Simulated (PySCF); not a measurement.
From one molecule to another.

First species: C4H15N3Si2.
SMILES with atom numbers: `[CH2:1]=[N:2][Si@H:3]([NH:4][CH3:5])[N:6]([CH3:7])[SiH2:8][CH3:9]` (hydrogens: H10, H11 on C1; H12 on Si3; H13 on N4; H14, H15, H16 on C5; H17, H18, H19 on C7; H20, H21 on Si8; H22, H23, H24 on C9)

Second species: C₅H₈N₂OSi.
Structure used (GFN2-xTB), in Å, numbered top down from 1:
```
atom  x, y, z in Å
N1     0.8165    3.0583   -1.3603
C2     0.9363    1.9324   -1.1854
Si3    1.1155    0.0917   -0.9130
C4     1.9038   -0.1929    0.8131
O5     1.6927   -1.1570    1.5049
C6    -0.3821   -0.9757   -1.3036
C7    -1.3665   -1.1769   -0.4406
C8    -1.3931   -0.4730    0.8842
N9    -0.6394    0.7676    0.7660
H10    2.1692   -0.2820   -1.8899
H11    2.5860    0.5992    1.1941
H12   -0.3923   -1.5047   -2.2450
H13   -2.1827   -1.8593   -0.6360
H14   -0.8940   -1.1079    1.6248
H15   -2.4283   -0.3146    1.2162
H16   -1.1885    1.4768    0.2901
H17   -0.3602    1.1302    1.6704
```

Levels: PBE0/pcSseg-1 for dipole moment, HOMO energy, LUMO energy and HOMO–LUMO gap; GFN2-xTB for rotational constant A and rotational constant C. Geometries: GFN2-xTB. Each structure is a single optimised conformer of the isolated species, non-relativistic unless stated. Electronic properties by PySCF.

Dipoles, sizes and rotational constants follow the conformer. The torsions of the flexible species, by atom-mapped SMILES:
- `[CH2:1]=[N:2][Si@H:3]([NH:4][CH3:5])[N:6]([CH3:7])[SiH2:8][CH3:9]`: C1–N2–Si3–N4 -123°, N2–Si3–N4–C5 180°, N2–Si3–N6–C7 156°, Si3–N6–Si8–C9 -28°
- `[N:1]#[C:2][Si@@H:3]([CH:4]=[O:5])/[CH:6]=[CH:7]\[CH2:8][NH2:9]`: C2–Si3–C4–O5 150°, C2–Si3–C6–C7 -84°, C6–C7–C8–N9 26°, H–N9–C8–C7 78°, H–N9–C8–C7 -161°

Values for the first species:

- Dipole moment: 0.82 D
- HOMO energy: -6.38 eV
- LUMO energy: -0.77 eV
- HOMO–LUMO gap: 5.61 eV
- Rotational constant A: 1.468 GHz
- Rotational constant C: 0.605 GHz

Q: Estimate the same properties for the second species, and the change in each.

A: 
```
             property      first     second  second less first
        dipole moment     0.82 D     3.59 D            +2.77 D
          HOMO energy   -6.38 eV   -6.87 eV           -0.49 eV
          LUMO energy   -0.77 eV   -1.29 eV           -0.52 eV
        HOMO–LUMO gap    5.61 eV    5.58 eV           -0.03 eV
rotational constant A  1.468 GHz  1.690 GHz         +0.222 GHz
rotational constant C  0.605 GHz  1.006 GHz         +0.401 GHz
```

On the first: A dipole of 0.82 D is allowed in C1, and pure rotational transitions are dipole-allowed. The dipole matches unit charges of opposite sign 0.17 Å apart (1 e·Å = 4.8032 D).

On the second: A dipole of 3.59 D is allowed in C1, and pure rotational transitions are dipole-allowed. The dipole matches unit charges of opposite sign 0.75 Å apart (1 e·Å = 4.8032 D).

Timing: of two timed runs behind this (PBE0/pcSseg-1 NMR shielding; inputs of 17 to 24 atoms), the shorter took 1.7 min of wall time and the longer 2.2 min, on one thread of Arm Neoverse N1 or Intel Xeon at 2.5 GHz. The hosts were shared, so the times are rough.
